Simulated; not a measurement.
A set of 12 reactions (redistribution), with CCSD(T)/CBS values in kJ/mol:

```csv
reaction,ΔE
`[OH][GeH2][GeH3]` + `C[O][Ge]([CH3])([OH])[OH]` → `[CH3][Ge]([OH])([OH])[GeH3]` + `C[O][GeH2][OH]`,16.9
`[F][Hf]([SH])([SH])[SH]` + `F[CH]([SiH3])[AlH][SH]` → `[SH][Hf]([SH])([SH])[SH]` + `[F][AlH][CH](F)[SiH3]`,16.7
`[CH3][Sc]([CH3])[NH2]` + `B[SiH2]C(O)F` → `[CH3][Sc]([CH3])[F]` + `B[SiH2]C(N)O`,-109.1
`C=CN[SiH2]S` + `C[SiH](F)[SiH2]Cl` → `C[SiH](F)[SiH2]S` + `C=CN[SiH2]Cl`,-5.4
`[NH2][AlH][OH]` + `C[CH2][SbH][OH]` → `C[CH2][Al]([NH2])[OH]` + `[OH][SbH2]`,2.8
`[CH3][AlH][SnH2][SiH3]` + `[AlH2][O]CCCl` → `[CH3][AlH][CH2]CCl` + `[AlH2][O][SnH2][SiH3]`,-63.2
`C=N[BH][AlH][NH2]` + `N=C[SiH3]` → `N=[CH][AlH][NH2]` + `C=NB[SiH3]`,-13.8
`C[O][In]([F])[F]` + `[NH2][Zn][CH2]F` → `C[O][In]([NH2])[F]` + `F[CH2][Zn][F]`,-38.2
`N[SiH](O)S[SiH3]` + `C[CH2][Ge][NH2]` → `N[SiH2]S[SiH](N)O` + `C[CH2][GeH]`,17.2
`C=C[SiH2]O[SiH2]F` + `O[SiH](O)[SiH](F)F` → `C=C[SiH2][SiH](F)F` + `O[SiH](O)O[SiH2]F`,-43.8
`C=N[Si](N)(O)F` + `N[CH2][GeH3]` → `C=N[SiH](O)F` + `N[CH2][GeH2][NH2]`,71.8
`C=C[SiH2]O[SiH2]F` + PH₃ → `C=C[SiH3]` + `F[SiH2]OP`,127.7
```

Isolated molecules relaxed with PBE0-D4/def2-TZVP; ΔE leaves out vibrations. CBS: MP2 limit from def2 TZ/QZ plus the TZ coupled-cluster correction, frozen cores. This one scheme is used for every species. DFT in def2-TZVPP. B3LYP here is the variant with VWN-RPA as its local correlation; programs differ in this. def2 core potentials past Kr. For Ge, Hf, In, Sb, Sc, Sn outer-core shells are correlated without core-valence functions, which leaves a few kJ/mol of doubt a bond. Scalar relativity is left out up to krypton. One conformer a species, not always the lowest.

Give the mean, mean absolute and largest difference (level minus CCSD(T)/CBS, kJ/mol) for: PBE-D4, PBE0-D4, B3LYP-D4, ωB97X-V, B2PLYP, B3LYP, HF/def2-TZVPP, CCSD/def2-TZVPP, CCSD(T)/def2-TZVPP, HF/def2-QZVPP, MP2/def2-QZVPP, SCS-MP2/def2-QZVPP, HF/CBS(def2), MP2/CBS(def2). (Estimate.)

The program gave:
```tsv
level	mean	mean absolute	largest
PBE-D4	1.4	5.1	13.4
PBE0-D4	1.2	4.6	15.5
B3LYP-D4	0.9	3.3	7.0
ωB97X-V	0.9	3.7	13.5
B2PLYP	0.3	2.1	-5.2
B3LYP	1.1	4.1	9.4
HF/def2-TZVPP	1.8	4.2	10.8
CCSD/def2-TZVPP	0.5	2.0	7.0
CCSD(T)/def2-TZVPP	0.3	1.5	4.8
HF/def2-QZVPP	1.2	3.6	7.2
MP2/def2-QZVPP	-1.2	3.0	-8.9
SCS-MP2/def2-QZVPP	-0.9	2.6	-6.2
HF/CBS(def2)	1.1	3.5	6.8
MP2/CBS(def2)	-1.1	3.1	-8.8
```

The largest T1 diagnostic in the set is 0.017, for `C[O][In]([F])[F]` (customary mark 0.02).

CCSD(T)/CBS is a level of theory with its own doubt, and the functionals carry their triple-zeta basis error, so these figures describe this set and don't rank the functionals.

Wall-clock times of runs on species here (4 to 14 atoms): PBE-D4/def2-TZVPP single point (47 runs), 0.7 to 39 s each on 2 to 4 threads, plus one NVIDIA H100 GPU for 6 of the runs; wB97X-V/def2-TZVPP single point (47 runs), 1.9 to 18 s each on 2 to 4 threads, plus one NVIDIA H100 GPU for 6 of the runs; MP2/def2-QZVPP single point (42 runs), 4.6 to 48 s each on 2 to 4 threads, plus one NVIDIA H100 GPU for 7 of the runs; PBE0-D4/def2-TZVP vibrational analysis (33 runs), 8.5 s to 5.1 min each on 2 to 4 threads, plus one NVIDIA H100 GPU for 3 of the runs. They ran on various AMD EPYC, Arm Neoverse and Intel Xeon processors (where recorded). Some hosts and some GPUs were shared, so the times are rough. The program was a development build.
